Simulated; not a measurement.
Input (CCSD(T)/aug-cc-pV(D+d)Z):
A basis named .json is the Basis Set Exchange file of that set.

Input:
```yaml
crystal:
  periodic: [false, false, false]
  atoms:
    - {symbol: P, position_ang: [-0.09000591, -0.00215091, 0.07867543]}
    - {symbol: H, position_ang: [-0.13338891, 0.02755526, -1.33512432]}
    - {symbol: H, position_ang: [1.30565829, 0.00045897, 0.31042723]}
    - {symbol: H, position_ang: [0.07975178, 1.70229304, -0.04171292]}
    - {symbol: H, position_ang: [0.09806748, -1.69804361, -0.11372140]}
basis:
  gaussian:
    orbitals: aug-cc-pV_D+d_Z.json
total_charge: -1
magnetization: {spin_polarized: false}
correlation: {method: ccsd_t, electrons: outside_noble_gas}
output: {forces: true}
```

Output:

```
Functional definition: HF
integrals: 0.04 GiB planned
659 factors; integrals over basis functions are off by at most 9.7e-4 eV
mean field: 0.13 GiB planned
mean field evaluation 1: about -9331.1630 eV, gradient 1.5e1 eV
mean field evaluation 2: about -9331.1634 eV, gradient 1.5e1 eV
mean field evaluation 4: about -9332.3554 eV, gradient 1.6e0 eV
mean field evaluation 8: about -9332.3884 eV, gradient 3.9e-3 eV
mean field evaluation 16: about -9332.3835 eV, gradient 4.5e-1 eV
mean field -9332.38838899 eV, -342.9589475753 hartree, gradient 2.8e-6 eV, S^2 0.000000; 0 other end points of the search recorded, 0 dependent functions left out
5 core orbitals not correlated
reference -9332.38838899 eV, -342.9589475753 hartree; 5, 5 occupied and 58, 58 virtual orbitals, 659 factors
densities: 0.18 GiB planned
second order -4.98342083 eV of doubles, -0.00000000 eV of singles
coupled cluster: 0.15 GiB planned
cycle   1  -5.67615548 eV  change   -6.9e-1 eV  update   7.1e-2
cycle   2  -5.92511596 eV  change   -2.5e-1 eV  update   2.5e-2
cycle   3  -5.94984241 eV  change   -2.5e-2 eV  update   1.0e-2
cycle   4  -5.94817765 eV  change    1.7e-3 eV  update   5.3e-3
cycle   5  -5.94628915 eV  change    1.9e-3 eV  update   3.2e-3
cycle   6  -5.94624962 eV  change    4.0e-5 eV  update   1.7e-3
cycle   7  -5.94666691 eV  change   -4.2e-4 eV  update   6.0e-4
cycle   8  -5.94680847 eV  change   -1.4e-4 eV  update   2.0e-4
cycle   9  -5.94680040 eV  change    8.1e-6 eV  update   6.0e-5
cycle  10  -5.94678823 eV  change    1.2e-5 eV  update   2.0e-5
cycle  11  -5.94679242 eV  change   -4.2e-6 eV  update   6.9e-6
cycle  12  -5.94679298 eV  change   -5.5e-7 eV  update   2.7e-6
perturbative correction -0.20098626 eV, -0.0073861088 hartree
the calculation of the forces begins
Total energy: -9338.53616823 eV, -343.1848742951 hartree
Atom 0 at    -0.090006    -0.002151     0.078675 Å, force    -0.070531    -0.001686     0.061652 eV/Å
Atom 1 at    -0.133389     0.027555    -1.335124 Å, force     0.032024     0.003796    -0.171091 eV/Å
Atom 2 at     1.305658     0.000459     0.310427 Å, force     0.173873     0.001125    -0.008886 eV/Å
Atom 3 at     0.079752     1.702293    -0.041713 Å, force    -0.067897     0.038202     0.060006 eV/Å
Atom 4 at     0.098067    -1.698044    -0.113721 Å, force    -0.067468    -0.041437     0.058319 eV/Å
Dipole moment:    -0.073640    -0.001760     0.064370 e Å
```
